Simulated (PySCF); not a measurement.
## Vertical ionisation of several complexes

Computed with PySCF 2.14.0, BP86, def2-SVP on the ligands and scalar-relativistic core potentials on the metal (def2; Stuttgart 1997 for actinides; CRENBL for Ra), no spin-orbit coupling, vacuum. One electron is taken off at the relaxed geometry; the lower of the one or two spin states computed is given. Charges are Mulliken's.

```
   compound    state  point group  M–first ligand (Å)  ionisation energy (eV)  −ε(HOMO) (eV)  state after  change of charge on M (e)  spin on M after (e)
   [TlBr2]+  singlet          D∞h               2.466                   15.90          12.93      doublet                       0.20                -0.03
    [TlF2]+  singlet          D∞h               1.951                   20.28          16.08      doublet                       0.42                -0.02
[Au(HCN)2]+  singlet          D∞h               1.971                   15.59          11.98      doublet                       0.66                 0.94
 [Bi(OH)2]+  singlet          C2v               2.052                   16.72          13.20      doublet                       0.40                -0.15
```

(1) What follows for compound [Pb(CN)]+, state singlet, point group C∞v, M–first ligand (Å) 2.239?

One start shape was tried for each compound. Distances are means of the shortest metal–ligand contacts. Open shells may have lower solutions than those found.

Answers

(1) ionisation energy (eV): 16.74, −ε(HOMO) (eV): 13.05, state after: doublet, change of charge on M (e): 0.45, spin on M after (e): 0.16.

Run times: 16 timed runs behind this (inputs of 3 to 7 atoms) needed 0.8 to 28 s of wall time each (median 5.6 s), on 2 threads of Arm Neoverse V1 or Arm Neoverse V2. The hosts were shared with other jobs.
